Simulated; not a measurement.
**MP2, SCS-MP2 and SOS-MP2 from spin components**

System: cyclopentanone (C5H8O), singlet, at a GFN2-xTB geometry. Level: the program with MP2/6-31G**. Sums are taken with unrounded values, so a last digit can differ.

Here is a job for the program.
Input:
```yaml
crystal:
  periodic: [false, false, false]
  atoms:
    - {symbol: O, position_ang: [0.87537310, 1.89876563, -0.35725549]}
    - {symbol: C, position_ang: [0.37959572, 0.82337841, -0.15491983]}
    - {symbol: C, position_ang: [1.12822729, -0.48061669, 0.02883662]}
    - {symbol: C, position_ang: [0.06033799, -1.56791212, -0.04754620]}
    - {symbol: C, position_ang: [-1.19163010, -0.88596563, 0.50924683]}
    - {symbol: C, position_ang: [-1.10303578, 0.53525941, -0.03911772]}
    - {symbol: H, position_ang: [1.92578836, -0.58504964, -0.70535867]}
    - {symbol: H, position_ang: [1.59131385, -0.45285207, 1.01834905]}
    - {symbol: H, position_ang: [0.33028268, -2.46089812, 0.51376258]}
    - {symbol: H, position_ang: [-0.10497291, -1.85408406, -1.08762352]}
    - {symbol: H, position_ang: [-1.14947978, -0.86694046, 1.59958820]}
    - {symbol: H, position_ang: [-2.10743946, -1.39392016, 0.21152703]}
    - {symbol: H, position_ang: [-1.52542668, 0.59576747, -1.04523879]}
    - {symbol: H, position_ang: [-1.60402156, 1.28299175, 0.57403985]}
basis:
  gaussian:
    orbitals: 6-31G__.json
magnetization: {spin_polarized: false}
correlation: {method: mp2}
```
The basis file holds 6-31G** in the JSON format of the Basis Set Exchange.

It gave an SCF energy of -268.878165 Eh, a same-spin correlation energy of -0.213069 Eh and an opposite-spin one of -0.654344 Eh.

Work out the MP2, SCS-MP2 (6/5 and 1/3) and SOS-MP2 (1.3 and 0) correlation and total energies.

MP2: -0.654344 + (-0.213069) = -0.867413 Eh, total -269.745579 Eh, as the program printed. SCS-MP2: 1.2 × (-0.654344) + (-0.213069)/3 = -0.856236 Eh, total -269.734402 Eh. SOS-MP2: 1.3 × (-0.654344) = -0.850648 Eh, total -269.728813 Eh. Opposite spins carry 75 % of the MP2 correlation; same-spin pairs are already kept apart by exchange.
